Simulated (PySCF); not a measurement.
Trends in electronic spectra. The calculation used TDDFT CAM-B3LYP/def2-SVPD, vertical, gas phase, core orbitals frozen in the response, def2 core potentials past Kr (PySCF 2.14.0, density-fitted response routines). Geometries: PBE0-D3(BJ)/def2-SVP; one conformer of each isolated species. Triplets are in the Tamm–Dancoff approximation. Atoms past krypton carry core potentials; spin–orbit coupling is left out.

**Question.** Rank by computed HOMO–LUMO gap, lowest first.
A. `[CH2]=[Nb]([Cl])([Cl])[Cl]`
B. `[I][Hg][I]`
C. `CNc1ccncc1`
D. `[O+]#[C-]->[Pd](<-[PH3])(<-[PH3])<-[PH3]`
E. `CNc1ccccn1`
F. `CCc1cnccn1`
G. `N#CC[C@H]1C=NCC1`

**Answer.** A (6.40 eV), B (6.97 eV), E (7.74 eV), D (7.92 eV), F (8.24 eV), C (8.38 eV), G (9.87 eV).

```csv
SMILES,gap (eV),S1 (eV),LUMO (eV),α (au),first f ≥ 0.01 (nm),S1 mainly
[CH2]=[Nb]([Cl])([Cl])[Cl],6.40,2.20,-2.24,97.2,261,H→L (97%)
[I][Hg][I],6.97,3.84,-1.96,112.7,290,H-1/H→L (98%)
CNc1ccccn1,7.74,4.67,0.57,87.5,265,H→L (94%)
[O+]#[C-]->[Pd](<-[PH3])(<-[PH3])<-[PH3],7.92,4.51,0.77,140.6,263,H→L/L+1 (≥42%)
CCc1cnccn1,8.24,4.14,-0.39,82.7,234,H→L (98%)
CNc1ccncc1,8.38,5.15,0.82,86.2,241,H→L (78%)
N#CC[C@H]1C=NCC1,9.87,5.37,0.54,76.9,168,H→L (87%)
```

H and L stand for HOMO and LUMO. A slash joins orbitals within 0.01 eV of each other, whose weights are summed (≥ marks a lower bound).

- `[CH2]=[Nb]([Cl])([Cl])[Cl]`: for S1 the Löwdin share of niobium is 28% in HOMO and 70% in LUMO.
- `[I][Hg][I]`: for S1 the Löwdin share of mercury is 4% in HOMO and 33% in LUMO.
- `CNc1ccccn1`: Löwdin shares by element: HOMO carbon 38% or more, nitrogen 28% or more (atoms not listed hold the other 33%); LUMO carbon 54% or more, nitrogen 19% or more (atoms not listed hold the other 27%).
- `[O+]#[C-]->[Pd](<-[PH3])(<-[PH3])<-[PH3]`: Löwdin shares by element: HOMO (one of a set within 0.03 eV) palladium 52%, phosphorus 22% or more, carbon 6% (atoms not listed hold the other 20%); LUMO (one of a set within 0.03 eV) palladium 28%, carbon 14%, oxygen 12%, phosphorus 7% or more (atoms not listed hold the other 39%).
- `CCc1cnccn1`: Löwdin shares by element: HOMO nitrogen 55%, carbon 17% or more (atoms not listed hold the other 28%); LUMO nitrogen 48%, carbon 23% or more (atoms not listed hold the other 30%).
- `CNc1ccncc1`: Löwdin shares by element: HOMO nitrogen 46%, carbon 23% or more (atoms not listed hold the other 31%); LUMO carbon 65% or more (atoms not listed hold the other 35%).
- `N#CC[C@H]1C=NCC1`: Löwdin shares by element: HOMO nitrogen 60% or more, carbon 27% or more; LUMO carbon 34% or more, nitrogen 31% or more, hydrogen 6% or more (atoms not listed hold the other 29%).

Run times: 7 timed runs behind this (TDDFT CAM-B3LYP/def2-SVPD; inputs of 3 to 16 atoms) needed 17 s to 5.6 min of wall time each (median 1.8 min), on one thread of Arm Neoverse V1 (where recorded). Some hosts were shared with other jobs.
